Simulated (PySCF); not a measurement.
Saddle point of CH₈FNSi, singlet (CH₅N ([CH3][NH2]) + SiH₃F ([F][SiH3]) → CH₇NSi ([CH3][NH][SiH3]) + HF; bonds formed: Si1–N7, F2–H6; bonds broken: Si1–F2, H6–N7), PBE0-D4/def2-TZVP structure:

```xyz
12
angstrom
Si -1.2893 0.4580 -0.0762
F -1.0945 -0.8032 1.7094
H -1.1305 1.1780 -1.3915
H -1.1597 1.5339 0.9245
H -2.5454 -0.2997 -0.2319
H -0.1593 -0.9858 0.8985
N 0.2157 -0.6090 -0.1490
C 1.5068 0.0769 -0.2023
H 0.1435 -1.3196 -0.8686
H 1.5887 0.7388 0.6601
H 1.5999 0.6759 -1.1108
H 2.3241 -0.6440 -0.1621
```

Energies are electronic, without zero-point energy. Barriers and step energies count from the start structure reached by relaxing down the imaginary mode; all methods use the PBE0-D4 structures, on which another method's saddle can fall below an end. Computed with PySCF 2.14 with density fitting (its default auxiliary sets; JK sets also for MP2 and CCSD(T)) (basis: def2-TZVPP, with def2-QZVPP for the basis limit); correlated methods freeze the cores. B3LYP uses VWN-RPA correlation. Extrapolation: Hartree–Fock as exp(−7.88 √X), correlation as X^−2.97.

```
   method  barrier (eV)  step energy (eV)
    SPW92             ?             0.526
   PBE-D4         1.011             0.525
r2SCAN-D4             ?             0.627
  PBE0-D4         1.144             0.556
 B3LYP-D4             ?             0.569
 BHLYP-D4         1.367             0.633
  wB97M-V         1.235             0.648
       HF         1.703             0.689
      MP2         1.227             0.565
     CCSD         1.354             0.610
  CCSD(T)         1.281             0.593
```

Problem. Fill in the withheld barriers. (To be estimated.)

Solution. The calculation gives: SPW92 0.816; B3LYP-D4 1.209; r2SCAN-D4 1.162 eV. Each is the energy of the saddle less that of the start structure, by the same method.

For comparison, the barrier by CCSD(T) at an estimated basis limit (MP2 extrapolated from triple and quadruple zeta, plus CCSD(T) − MP2 in triple zeta) is 1.247 eV.

The T1 diagnostic stays at or below 0.012.

The step is the kind of exchange with an N–H group that builds nitride films in atomic layer and chemical vapour deposition.

Labels in which every atom is bracketed show which atoms are joined, not bond orders.

For scale, one of the runs: CCSD(T)/def2-TZVPP, 247 basis functions, launched by `OMP_NUM_THREADS=4 python run.py`. Time: 21 min of wall clock on 4 CPU threads of an Arm Neoverse V1; the host was shared. Peak host memory: 5.4 GiB.
